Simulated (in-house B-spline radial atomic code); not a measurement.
Orbital energies and mean radii along the 57-electron series, configuration [Kr] 4d10 4f11. The effective charge is n√(-2ε), a non-relativistic measure. Computed with an all-electron radial atomic-structure program (B-spline basis): non-relativistic Hartree-Fock, average of the configuration, point nuclei.

For ions that NIST doesn't list, the configuration is carried over from the isoelectronic series.

This level leaves out relativity, spin-orbit splitting included, which matters for heavy ions.

```tsv
ion	Z	energy of 4d (Eh)	mean radius of 4d (bohr)	energy of 4s (Eh)	mean radius of 4s (bohr)	energy of 3s (Eh)	mean radius of 3s (bohr)	energy of 3p (Eh)	mean radius of 3p (bohr)	effective charge of 4d
Db48+	105	-112.78	0.28428	-130.43	0.2978	-304.63	0.14683	-291.95	0.13886	60.075
Sg49+	106	-116.67	0.28043	-134.59	0.29414	-312.85	0.14527	-300.01	0.13735	61.102
Bh50+	107	-120.62	0.27668	-138.8	0.29058	-321.18	0.14375	-308.18	0.13588	62.128
Hs51+	108	-124.64	0.27304	-143.09	0.28709	-329.62	0.14225	-316.46	0.13444	63.153
Mt52+	109	-128.71	0.26948	-147.43	0.28369	-338.17	0.14079	-324.85	0.13303	64.178
Ds53+	110	-132.85	0.26602	-151.84	0.28037	-346.84	0.13936	-333.36	0.13164	65.202
Rg54+	111	-137.06	0.26265	-156.31	0.27712	-355.61	0.13795	-341.98	0.13029	66.226
Cn55+	112	-141.33	0.25937	-160.84	0.27395	-364.5	0.13657	-350.71	0.12896	67.249
Fl57+	114	-150.05	0.25304	-170.1	0.26782	-382.62	0.1339	-368.5	0.12638	69.293
Mc58+	115	-154.5	0.24999	-174.82	0.26486	-391.84	0.1326	-377.57	0.12513	70.314
Lv59+	116	-159.02	0.24701	-179.6	0.26196	-401.18	0.13132	-386.74	0.12391	71.335
Ts60+	117	-163.6	0.24411	-184.45	0.25912	-410.63	0.13007	-396.03	0.1227	72.355
Og61+	118	-168.25	0.24127	-189.36	0.25635	-420.19	0.12885	-405.43	0.12152	73.375
```

(1) How does the screening of 4d change?

Results:

(1) Z less the effective charge goes from 44.93 at Z = 105 to 44.62 at Z = 118.

Time and hardware: 13 timed runs behind this needed 0.05 to 0.09 s of wall time each (median 0.08 s), on one thread (processor not recorded).
